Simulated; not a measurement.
Consider the formal exchange of groups at the Se–Si bond: `C#C[Se][SiH3]` + `CC=N` → `C#C[Se]C` + `N=C[SiH3]`.

Isolated molecules relaxed with PBE0-D4/def2-TZVP; ΔE leaves out vibrations. CCSD(T)/CBS adds triple-zeta CCSD(T) − MP2 to the extrapolated MP2 energy (def2 sets, frozen cores). For Se outer-core shells are correlated without core-valence functions, which leaves a few kJ/mol of doubt a bond. Scalar relativity is left out up to krypton. One conformer a species, not always the lowest.

`C#C[Se][SiH3]`:

Cartesian coordinates in Å:
```
C -1.484 -1.888 0.184
C -0.559 -1.272 0.648
Se 0.846 -0.366 1.381
Si 0.858 1.239 -0.258
H -2.302 -2.434 -0.225
H 1.114 0.611 -1.575
H -0.438 1.957 -0.270
H 1.966 2.153 0.115
```

`CC=N`:

Cartesian coordinates in Å:
```
C 0.382 -0.127 -0.714
C -0.342 0.494 0.434
N -0.718 -0.059 1.505
H 1.333 0.387 -0.885
H 0.578 -1.187 -0.541
H -0.202 -0.019 -1.634
H -0.572 1.560 0.325
H -0.458 -1.048 1.509
```

`C#C[Se]C`:

Cartesian coordinates in Å:
```
C 1.267 0.216 1.967
C 0.726 0.641 0.978
Se -0.068 1.351 -0.499
C -0.813 -0.300 -1.215
H 1.744 -0.162 2.840
H -0.009 -0.998 -1.440
H -1.513 -0.727 -0.501
H -1.334 -0.021 -2.131
```

`N=C[SiH3]`:

Z-matrix (Å, degrees):
```
Si
C 1 1.889
H 1 1.488 2 108.9
H 1 1.481 2 109.8 3 -121.3
H 1 1.488 2 108.9 3 117.3
N 2 1.269 1 119.7 3 121.5
H 2 1.102 1 118.3 3 -58.6
H 6 1.023 2 111.5 1 180.0
```

```csv
level,ΔE (kJ/mol)
MP2/def2-SVP,103.0
CCSD(T)/def2-TZVPP,90.9
```

Task: What does CCSD(T)/CBS give? (Estimate.)

Result: the program gave: +94.6 kJ/mol. The listed levels differ from it by 8.4, -3.7 kJ/mol.

Largest T1 diagnostic among the species: 0.012.

From PBE to PBE0 (25 % exact exchange), in def2-TZVPP and without D4, ΔE moves by +4.8 kJ/mol. Leaving LDA and LC-ωPBE aside and taking each functional with its dispersion term where it has one, the values, not all of them listed here, spread over 14.1 kJ/mol, from BLYP-D4 to r2SCAN0-D4. LDA lies +7.8 kJ/mol from PBE without D4.

CCSD(T)/CBS has its own doubt, a few kJ/mol and more with outer-core shells, so smaller differences from it don't rank the levels.

Wall-clock times of runs on species here (8 atoms): BLYP-D4/def2-TZVPP single point (4 runs), 0.85 to 2.5 s each; PBE0-D4/def2-TZVPP single point (4 runs), 1.1 to 3.5 s each; LC-wPBE/def2-TZVPP single point (3 runs), 1.6 to 3 s each; r2SCAN0-D4/def2-TZVPP single point (4 runs), 1.8 to 6 s each; CCSD(T)/def2-TZVPP single point (4 runs), 12 s to 1.8 min each; PBE0-D4/def2-TZVP vibrational analysis (4 runs), 29 s to 2.3 min each. They ran on 2 threads of Arm Neoverse V1 or Arm Neoverse V2 (where recorded). Some hosts were shared with other jobs. The program was a development build.
